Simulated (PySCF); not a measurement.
Sc2(mu-Cl)2(Cl)4 (Cl6Sc2), SMILES [Cl][Sc]([Cl])[Cl].[Cl][Sc]([Cl])[Cl] (of the two monomers; the molecule is their bridged dimer), neutral, multiplicity 1.

The structure is a stationary point at B3LYP-D3(BJ)/def2-SVP.

Method: CAM-B3LYP/def2-SVP in PySCF.

Symmetry labels are those of the subgroup D2h that the program uses (full group D2h).

Q: List the valence orbital energies around the gap with their symmetry. (The exact figures need the calculation; the answer reports its results.)

A: 
```csv
orbital,symmetry,energy (eV)
HOMO−7,Ag,-11.22
HOMO−6,B1u,-11.22
HOMO−5,Au,-11.04
HOMO−4,B2g,-10.99
HOMO−3,B3u,-10.95
HOMO−2,B1g,-10.85
HOMO−1,B3g,-10.64
HOMO,B2u,-10.55
LUMO,Ag,-2.42
LUMO+1,Au,-1.67
LUMO+2,B2g,-1.38
LUMO+3,B1u,-1.33
```
